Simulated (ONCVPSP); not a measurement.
F (Z = 9): ONCV pseudisation with PW91, scalar-relativistic reference atom.

* Element: fluorine
* Generator: ONCVPSP 4.0.1
* Type: optimised norm-conserving Vanderbilt (ONCV)
* Functional: PW91
* Relativity: scalar-relativistic
* Frozen core: [He]
* Valence charge: 7
* Reference configuration: 2s2 2p5
* Partial waves: 2s: rc 0.50 bohr, ncon 5, nbas 8, qcut 15.1 1/bohr, 2 projectors, debl 0.6 Ha; 2p: rc 1.70 bohr, ncon 4, nbas 8, qcut 6.8 1/bohr, 2 projectors, debl 2.9 Ha
* Local potential: polynomial inside 0.45 bohr (lpopt 5, dvloc0 0 Ha)
* Core correction: Teter function, fcfact 6, rcfact 1.75

All-electron outer shells of the reference configuration (PW91, scalar-relativistic, ld1.x):

```csv
shell,level (eV),outermost node (bohr),outermost maximum (bohr)
1s,-663.82,–,0.11
2s,-29.95,0.24,0.76
2p,-11.20,–,0.71
```

(1) Does this generation succeed?

## Answers

(1) No. ONCVPSP 4.0.1 stopped with "optimize: ERROR ps0norm > uunorm, code will stop": the continuity conditions at rc already need more norm inside rc than the all-electron wave has, so norm conservation cannot be met. It happened in the s channel.

Timing: the ONCVPSP run behind this lasted 0.28 s of wall time on one thread (processor not recorded).
